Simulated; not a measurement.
Reactions of C₂H₅ClOSi, SMILES `C=C[SiH](O)Cl`.

Isolated molecules relaxed with PBE0-D4/def2-TZVP; ΔE leaves out vibrations. CCSD(T)/CBS adds triple-zeta CCSD(T) − MP2 to the extrapolated MP2 energy (def2 sets, frozen cores). This one scheme is used for every species. Functionals use def2-TZVPP. For Mg outer-core shells are correlated without core-valence functions, which leaves a few kJ/mol of doubt a bond. One conformer a species, not always the lowest.

```json
{"reaction": "`C=C[SiH](O)Cl` + `C[SiH](O)O[SiH3]` → `C=C[Si@@H](O)O[Si@@H](C)O` + `[SiH3]Cl`", "MP2/CBS(def2) (kJ/mol)": "-9", "CCSD/CBS(def2) (kJ/mol)": "-10", "ωB97M-V (kJ/mol)": "-12", "HF/CBS(def2) (kJ/mol)": "-6"}
{"reaction": "`C=C[SiH](O)Cl` + `CBOC` → `CB[SiH](O)Cl` + `C=COC`", "MP2/CBS(def2) (kJ/mol)": "232", "CCSD/CBS(def2) (kJ/mol)": "227", "ωB97M-V (kJ/mol)": "224", "HF/CBS(def2) (kJ/mol)": "232"}
{"reaction": "`C=C[SiH](O)Cl` + `C[S][MgH]` → `C=C[SiH2]Cl` + `C[S][Mg][OH]`", "MP2/CBS(def2) (kJ/mol)": "-24", "CCSD/CBS(def2) (kJ/mol)": "-19", "ωB97M-V (kJ/mol)": "-6", "HF/CBS(def2) (kJ/mol)": "-8"}
{"reaction": "`C=C[SiH](O)Cl` + `COC(=N)[SiH2]F` → `C=C[Si](O)(Cl)OC` + `N=C[SiH2]F`", "MP2/CBS(def2) (kJ/mol)": "-107", "CCSD/CBS(def2) (kJ/mol)": "-111", "ωB97M-V (kJ/mol)": "-103", "HF/CBS(def2) (kJ/mol)": "-111"}
{"reaction": "`C=C[SiH](O)Cl` + `C[SiH](O)O[SiH3]` → `C[Si@@H](O)O[Si@H](O)Cl` + `C=C[SiH3]`", "MP2/CBS(def2) (kJ/mol)": "-24", "CCSD/CBS(def2) (kJ/mol)": "-24", "ωB97M-V (kJ/mol)": "-29", "HF/CBS(def2) (kJ/mol)": "-17"}
{"reaction": "`C=C[SiH](O)Cl` + `C[SiH2]S[SiH2]Cl` → `C=C[SiH](Cl)S[SiH2]Cl` + `C[SiH2]O`", "MP2/CBS(def2) (kJ/mol)": "2", "CCSD/CBS(def2) (kJ/mol)": "7", "ωB97M-V (kJ/mol)": "6", "HF/CBS(def2) (kJ/mol)": "16"}
{"reaction": "`C=C[SiH](O)Cl` + silanol → `O[SiH2][SiH](O)Cl` + ethylene", "MP2/CBS(def2) (kJ/mol)": "29", "CCSD/CBS(def2) (kJ/mol)": "23", "ωB97M-V (kJ/mol)": "25", "HF/CBS(def2) (kJ/mol)": "32"}
{"reaction": "`C=C[SiH](O)Cl` + `N[SiH](O)Cl` → `O[Si@@H](Cl)N[Si@@H](O)Cl` + ethylene", "MP2/CBS(def2) (kJ/mol)": "-72", "CCSD/CBS(def2) (kJ/mol)": "-72", "ωB97M-V (kJ/mol)": "-72", "HF/CBS(def2) (kJ/mol)": "-75"}
{"reaction": "`C=C[SiH](O)Cl` + `NC[SiH](N)F` → `C=C[Si](N)(O)Cl` + `NC[SiH2]F`", "MP2/CBS(def2) (kJ/mol)": "8", "CCSD/CBS(def2) (kJ/mol)": "9", "ωB97M-V (kJ/mol)": "10", "HF/CBS(def2) (kJ/mol)": "9"}
{"reaction": "`C=C[SiH](O)Cl` + `C=C[SiH2]O` → `C=C[Si@H](O)[Si@@H](O)Cl` + ethylene", "MP2/CBS(def2) (kJ/mol)": "26", "CCSD/CBS(def2) (kJ/mol)": "22", "ωB97M-V (kJ/mol)": "25", "HF/CBS(def2) (kJ/mol)": "33"}
```

(1) Give the CCSD(T)/CBS values in the same order. (An estimate is asked.)

Largest T1 diagnostic: 0.014, for `COC(=N)[SiH2]F`.

Results:

(1) The calculation gave: -11, 225, -18, -108, -26, 5, 22, -72, 8, 21 kJ/mol.

Wall-clock times of runs on species here (5 to 18 atoms): PBE0-D4/def2-TZVPP single point (28 runs), 0.5 to 9.5 s each on 2 to 4 threads, plus one NVIDIA H100 GPU for 8 of the runs; wB97M-V/def2-TZVPP single point (28 runs), 2 to 23 s each on 2 to 4 threads, plus one NVIDIA H100 GPU for 8 of the runs; B97M-V/def2-TZVPP single point (16 runs), 1.6 to 19 s each on 2 to 4 threads; PBE0-D4/def2-TZVP relaxation (28 runs), 2.9 s to 2.8 min each on 2 to 4 threads, plus one NVIDIA H100 GPU for 8 of the runs; CCSD(T)/def2-TZVPP single point (28 runs), 2.6 s to 6.5 min each on 2 to 4 threads, plus one NVIDIA H100 GPU for 9 of the runs; PBE0-D4/def2-TZVP vibrational analysis (16 runs), 12 s to 4 min each on 2 to 4 threads. They ran on various AMD EPYC, Arm Neoverse and Intel Xeon processors (where recorded). Some hosts and some GPUs were shared with other jobs. The program was a development build.
